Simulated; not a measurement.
Reaction (ligand exchange at a B–O bond): `BOBF` + `CCO` → `CCOBF` + `BO`

Computed with an electronic-structure code on PBE0-D4/def2-TZVP structures; ΔE is electronic, products minus reactants. CBS: MP2 limit from def2 TZ/QZ plus the TZ coupled-cluster correction, frozen cores. This one scheme is used for every species. DFT in def2-TZVPP. Each species was taken in one conformer, which may not be the lowest.

CCSD(T)/CBS gives -7.8 kcal/mol.

**Question.** Another level gave -8.5 kcal/mol. Which?
A. LDA (SPW92)/def2-TZVPP
B. HF/def2-TZVPP
C. LC-ωPBE/def2-TZVPP
D. BHLYP-D4/def2-TZVPP

**Answer.** C. LC-ωPBE -8.5, LDA (SPW92) -10.4, BHLYP-D4 -7.4, HF/def2-TZVPP -5.4 kcal/mol.

**Question.** What do rigid-rotor, harmonic-oscillator terms from PBE0-D4/def2-TZVP frequencies (298.15 K, 1 bar) make of the CCSD(T)/CBS value? (An estimate is asked.)

**Answer.** The calculation gave: ΔZPE = +0.4 kcal/mol, ΔH = -7.4 kcal/mol, ΔS = -6 J/(mol·K), ΔG = -7.0 kcal/mol.

Largest T1 diagnostic among the species: 0.014.

From r2SCAN to r2SCAN0 (25 % exact exchange), in def2-TZVPP and without D4, ΔE moves by +0.7 kcal/mol. In def2-TZVPP, CCSD(T) changes the Hartree–Fock value by −2.8 kcal/mol (the triples alone add −0.5 kcal/mol) and MP2 changes it by −2.9 kcal/mol.

CCSD(T)/CBS has its own doubt, a few kJ/mol and more with outer-core shells, so smaller differences from it don't rank the levels.

Wall-clock times of runs on species here (5 to 11 atoms): LC-wPBE/def2-TZVPP single point, 1.7 s on 2 threads; PBE0-D4/def2-TZVP vibrational analysis (4 runs), 13 s to 2 min each on 2 to 4 threads. The processor was Arm Neoverse V1 (where recorded). Some hosts were shared with other jobs. The program was a development build.
